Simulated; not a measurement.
Results of a calculation; reference values are marked as such.
Correlation energies from several functionals, in hartree. Species: No+ [Rn] 5f14 7s1; Kr3+ [Ar] 3d10 4s2 4p3. Code: a radial shooting solver on a logarithmic mesh with Libxc functionals. Model: non-relativistic Kohn-Sham, LDA (Slater exchange, Perdew-Wang correlation), spin-polarised, spherical densities, point nucleus. Every spin shell is full or empty, so the densities are truly spherical. Functionals are evaluated on that one density, not self-consistently.

functional      No+     Kr3+
PW92        -10.935  -3.0854
VWN5        -10.978  -3.1002
PZ          -10.949  -3.0794
Wigner      -5.4706  -1.6975
Chachiyo    -10.826  -3.0399
PBE         -6.5911  -1.6279
PBEsol      -7.3345  -1.8649
PW91        -7.0480  -1.7738
AM05        -10.361  -2.8538
OP (B88)    -5.5461  -1.5620
B95         -8.2480  -1.9794
Tao-Mo      -6.4737  -1.5570

Timing: of two timed runs behind this, the shorter needed 0.12 s of wall time and the longer 0.26 s, on one thread (processor not recorded).
